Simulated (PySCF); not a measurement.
Bonds (- single, = double, # triple, : aromatic): F1-C2 1.331 Å, C2=C3 1.331 Å, C3-C4 1.485 Å, C4-As5 1.994 Å. C2 carries H6; C3 carries H7; C4 carries H8, H9; As5 carries H10, H11. Stereochemistry as in F/C=C/C[AsH2].

Geometry: PBE0-D3(BJ)/def2-SVP; GIAO absolute shieldings from PySCF 2.14, gas phase, non-relativistic, averaged over equivalent atoms.

At PBE0/aug-cc-pVDZ (182 basis functions, roughly 20 core-seconds):
```tsv
atoms	σ (ppm)
F1	322.3
C2	49.1
C3	79.2
C4	176.5
As5	1724.5
H6	24.54
H7	25.61
H10/H11	28.20
H8/H9	29.46
```

Task: Predict the values at PBE0/cc-pVTZ on the same geometry.

Result: 
| atoms | σ at PBE0/cc-pVTZ | change |
| --- | --- | --- |
| F1 | 306.9 | -15.4 |
| C2 | 33.4 | -15.7 |
| C3 | 67.2 | -12.0 |
| C4 | 169.0 | -7.5 |
| As5 | 1658.0 | -66.5 |
| H6 | 24.64 | +0.10 |
| H7 | 25.67 | +0.06 |
| H10/H11 | 28.15 | -0.05 |
| H8/H9 | 29.42 | -0.04 |

The largest change is at As5 (arsenic bonded to C, 2 H). Cost: 247 basis functions, roughly 30 core-seconds. The order of the carbon signals is the same at both levels.

Relativistic effects, spin–orbit coupling among them, are left out; they matter for As and for the light atoms bonded to it.
